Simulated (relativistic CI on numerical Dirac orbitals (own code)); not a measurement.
# Calculated levels, Es LXIV

Computed by Dirac-Coulomb-Breit CI, KLI orbitals optimised for each configuration, QED by a radiative potential, unscaled Slater integrals (own radial code, finite nucleus).

CI space (outside the closed core [Ar] 3d10): 4s2.4p6, 4s2.4p5.4d, 4s2.4p5.4f, 4s.4p6.4d, 4s.4p6.4f, 4s2.4p5.5s, 4p6.4d.4f, 4s2.4p5.5p, 4s2.4p5.5d, 4s.4p6.5s, 4s2.4p5.5f, 4s2.4p5.5g, 4s.4p6.5p, 4p6.4f.5s, 4s.4p6.5d, 4s2.4p5.6s, 4s.4p6.5f, 4s2.4p5.6p, 4s.4p6.5g, 4s2.4p5.6d, 4s2.4p5.6f, 4p6.4d2, 4p5.4d3, 4p5.4d2.4f, 4p5.4d2.5s, 4p5.4d2.5p, 4p6.4f2, 4p5.4d.4f2, 4p5.4f3, 4p5.4f2.5s, 4p5.4f2.5p, 4p6.4d.5s, 4p5.4d.4f.5s, 4p5.4d.5s2, 4p5.4d.5s.5p. Double excitations out of closed p, d and f shells are left out; levels of such configurations are missing from the list, as are those of other unlisted configurations, and high levels can miss mixing partners. These lack a partner that the ground configuration has and come out too high: 4s2.4p5.5d, 4s2.4p5.5f, 4s2.4p5.5g, 4s2.4p5.6s, 4s2.4p5.6p.

| No. | Configuration | Term | J | E (Ry) | % | Landé g | Lifetime (s) | jj configuration (%) |
| --- | --- | --- | --- | --- | --- | --- | --- | --- |
| 1 | 4s2.4p6 | 1S | 0 | 0.0000 | 100 |  |  | closed (100) |
| 2 | 4s2.4p5.4d | 3P° | 0 | 17.6757 | 100 |  |  | 4p3/2^3 4d3/2 (100) |
| 3 | 4s2.4p5.4d | 3P° | 1 | 18.3448 | 64 | 1.142 | 2.97e-11 | 4p3/2^3 4d3/2 (98) |
| 4 | 4s2.4p5.4d | 3F° | 3 | 18.5172 | 55 | 1.059 | 1.85e-02 | 4p3/2^3 4d3/2 (100) |
| 5 | 4s2.4p5.4d | 3D° | 2 | 18.6920 | 53 | 1.062 | 1.70e-03 | 4p3/2^3 4d3/2 (100) |
| 6 | 4s2.4p5.4d | 3F° | 4 | 24.6539 | 100 | 1.240 | 2.99e-07 | 4p3/2^3 4d5/2 (100) |
| 7 | 4s2.4p5.4d | 1D° | 2 | 24.9470 | 47 | 1.200 | 2.38e-07 | 4p3/2^3 4d5/2 (100) |
| 8 | 4s2.4p5.4d | 3D° | 3 | 25.5393 | 70 | 1.226 | 2.20e-07 | 4p3/2^3 4d5/2 (100) |
| 9 | 4s2.4p5.4d | 1P° | 1 | 27.5192 | 57 | 0.998 | 3.14e-13 | 4p3/2^3 4d5/2 (97) |
| 10 | 4s2.4p5.4f | 3D | 1 | 46.1506 | 99 | 0.491 | 9.25e-13 | 4p3/2^3 4f5/2 (99) |
| 11 | 4s2.4p5.4f | 3G | 4 | 46.8022 | 55 | 1.027 | 7.71e-13 | 4p3/2^3 4f5/2 (100) |
| 12 | 4s2.4p5.4f | 3D | 2 | 46.8159 | 59 | 0.958 | 8.37e-13 | 4p3/2^3 4f5/2 (93) |
| 13 | 4s2.4p5.4f | 3F | 3 | 47.1865 | 51 | 0.994 | 7.36e-13 | 4p3/2^3 4f5/2 (100) |
| 14 | 4s2.4p5.4f | 3G | 5 | 48.5520 | 100 | 1.191 | 1.23e-12 | 4p3/2^3 4f7/2 (100) |
| 15 | 4s2.4p5.4f | 1F | 3 | 48.9066 | 45 | 1.130 | 1.26e-12 | 4p3/2^3 4f7/2 (99) |
| 16 | 4s2.4p5.4f | 3F | 4 | 49.3255 | 70 | 1.170 | 1.18e-12 | 4p3/2^3 4f7/2 (100) |
| 17 | 4s2.4p5.4f | 1D | 2 | 49.3964 | 64 | 0.972 | 1.45e-12 | 4p3/2^3 4f7/2 (94) |
| 18 | 4s2.4p5.4d | 3F° | 2 | 51.5901 | 74 | 0.757 | 9.75e-10 | 4p1/2 4p3/2^4 4d3/2 (100) |
| 19 | 4s2.4p5.4d | 3D° | 1 | 53.7461 | 45 | 0.832 | 6.45e-14 | 4p1/2 4p3/2^4 4d3/2 (99) |
| 20 | 4s2.4p5.4d | 3P° | 2 | 58.2359 | 46 | 1.274 | 9.37e-10 | 4p1/2 4p3/2^4 4d5/2 (100) |
| 21 | 4s2.4p5.4d | 3F° | 3 | 58.5195 | 43 | 1.101 | 8.06e-10 | 4p1/2 4p3/2^4 4d5/2 (100) |
| 22 | 4s.4p6.4d | 3D | 1 | 66.1472 | 99 | 0.490 | 6.68e-14 | 4s 4d3/2 (99) |
| 23 | 4s.4p6.4d | 3D | 2 | 66.5113 | 68 | 1.101 | 7.04e-14 | 4s 4d3/2 (99) |
| 24 | 4s.4p6.4d | 3D | 3 | 72.4945 | 98 | 1.320 | 7.32e-14 | 4s 4d5/2 (98) |
| 25 | 4s.4p6.4d | 1D | 2 | 73.4380 | 68 | 1.043 | 7.21e-14 | 4s 4d5/2 (99) |
| 26 | 4s2.4p5.4f | 3G | 3 | 80.0389 | 73 | 0.817 | 7.65e-13 | 4p1/2 4p3/2^4 4f5/2 (100) |
| 27 | 4s2.4p5.4f | 3F | 2 | 80.8128 | 44 | 0.880 | 6.83e-13 | 4p1/2 4p3/2^4 4f5/2 (99) |
| 28 | 4s2.4p5.4f | 3D | 3 | 82.2218 | 52 | 1.194 | 7.65e-13 | 4p1/2 4p3/2^4 4f7/2 (99) |
| 29 | 4s2.4p5.4f | 3G | 4 | 82.2607 | 41 | 1.075 | 1.24e-12 | 4p1/2 4p3/2^4 4f7/2 (100) |
| 30 | 4s.4p6.4f | 3F° | 2 | 94.4588 | 100 | 0.658 | 7.07e-14 | 4s 4f5/2 (100) |

Energies count from the lowest computed level; ° marks odd parity; lifetimes are radiative, by E1, M1, E2, M2, E3 decay to levels of this space only; some are left blank where a channel outside the calculation adds to the decay or the decay crosses a small, uncertain gap. Filled j subshells are mostly left out of the jj labels.

The mean weight of the leading LS term, summed over parents, in these 30 levels is 68 %, and that of the leading jj configuration (from the same eigenvectors) 99 %, so jj coupling describes them better and the LS labels are nominal.

At this charge energies of transitions that change n are usually good to better than 1 %, and those within a shell (Δn = 0) to a few per cent.

LS names give the leading component of a level, which can be under half, so a name can repeat, a term be missing and a line seem to break the LS rules.

The calculation behind this took 4.5 s of wall time on one thread of Arm Neoverse V1. The host was shared with other jobs.
